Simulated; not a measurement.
All-electron atom: Ba+ in [Kr] 4d10 5s1 5p6 6s1 7s1 (not the ground configuration).

Calculated with a radial shooting solver on a logarithmic mesh with Libxc functionals: scalar-relativistic Kohn-Sham, PBE, spin-polarised, spherical densities, finite nucleus; open shells are filled with parallel spins first (spin-orbit coupling, left out, can overturn this in heavy ions); Fermi nuclear charge, rms radius 4.8378 fm.

Energy parts (hartree):
| part | energy |
|---|---|
| total | -8133.5968 |
| kinetic | 8585.6831 |
| electron-nucleus | -19650.9791 |
| Hartree | 3128.6452 |
| exchange-correlation | -196.9460 |

Orbitals (lengths in bohr, moments of r in powers of bohr; <r^-3> diverges for s and p1/2; r(max) is where P^2 peaks; r(90%) holds 90 % of the orbital's charge):
1s up: occ. 1; eigenvalue (hartree) -1369.730; r(max) 0.01643; r(90%) 0.0461
1s down: occ. 1; eigenvalue (hartree) -1369.727; r(max) 0.01643; r(90%) 0.0461
2s up: occ. 1; eigenvalue (hartree) -216.9855; r(max) 0.09288; r(90%) 0.170
2s down: occ. 1; eigenvalue (hartree) -216.9832; r(max) 0.09288; r(90%) 0.170
2p up: occ. 3; eigenvalue (hartree) -194.6420; r(max) 0.07463; r(90%) 0.157; <r^-3> 7026
2p down: occ. 3; eigenvalue (hartree) -194.6396; r(max) 0.07463; r(90%) 0.157; <r^-3> 7025
3s up: occ. 1; eigenvalue (hartree) -46.25286; r(max) 0.2663; r(90%) 0.429
3s down: occ. 1; eigenvalue (hartree) -46.24953; r(max) 0.2663; r(90%) 0.429
3p up: occ. 3; eigenvalue (hartree) -39.08870; r(max) 0.2606; r(90%) 0.435; <r^-3> 1382
3p down: occ. 3; eigenvalue (hartree) -39.08526; r(max) 0.2606; r(90%) 0.434; <r^-3> 1382
3d up: occ. 5; eigenvalue (hartree) -28.68170; r(max) 0.2151; r(90%) 0.417; <r^-3> 189.9
3d down: occ. 5; eigenvalue (hartree) -28.67850; r(max) 0.2151; r(90%) 0.417; <r^-3> 189.9
4s up: occ. 1; eigenvalue (hartree) -9.52723; r(max) 0.6249; r(90%) 0.968
4s down: occ. 1; eigenvalue (hartree) -9.52034; r(max) 0.6250; r(90%) 0.968
4p up: occ. 3; eigenvalue (hartree) -7.21541; r(max) 0.6535; r(90%) 1.04; <r^-3> 289.0
4p down: occ. 3; eigenvalue (hartree) -7.20780; r(max) 0.6536; r(90%) 1.04; <r^-3> 289.1
4d up: occ. 5; eigenvalue (hartree) -3.85740; r(max) 0.6949; r(90%) 1.20; <r^-3> 31.97
4d down: occ. 5; eigenvalue (hartree) -3.84640; r(max) 0.6948; r(90%) 1.20; <r^-3> 32.07
5s up: occ. 1; eigenvalue (hartree) -1.74907; r(max) 1.457; r(90%) 2.30
5s down: occ. 0; eigenvalue (hartree) -1.70945; r(max) 1.458; r(90%) 2.30
5p up: occ. 3; eigenvalue (hartree) -1.17378; r(max) 1.638; r(90%) 2.67; <r^-3> 42.99
5p down: occ. 3; eigenvalue (hartree) -1.13583; r(max) 1.643; r(90%) 2.67; <r^-3> 42.65
6s up: occ. 1; eigenvalue (hartree) -0.40854; r(max) 3.476; r(90%) 5.43
6s down: occ. 0; eigenvalue (hartree) -0.37092; r(max) 3.472; r(90%) 5.36
6p up: occ. 0; eigenvalue (hartree) -0.28009; r(max) 4.145; r(90%) 6.83; <r^-3> 6.697
7s up: occ. 1; eigenvalue (hartree) -0.16208; r(max) 7.755; r(90%) 10.9

The highest occupied level is 7s up at -4.411 eV. The configuration is held as typed, so some empty levels lie below it. The spin density at the nucleus is 169.4 e/bohr^3 (1s 0.6, 2s 0.2, 3s 0.0, 4s 0.1, 5s 138.3, 6s 24.4, 7s 5.8). The electron density at the nucleus is 3.342e+05 e/bohr^3 (large components only).

The run behind this took 0.33 s on one thread (processor not recorded).
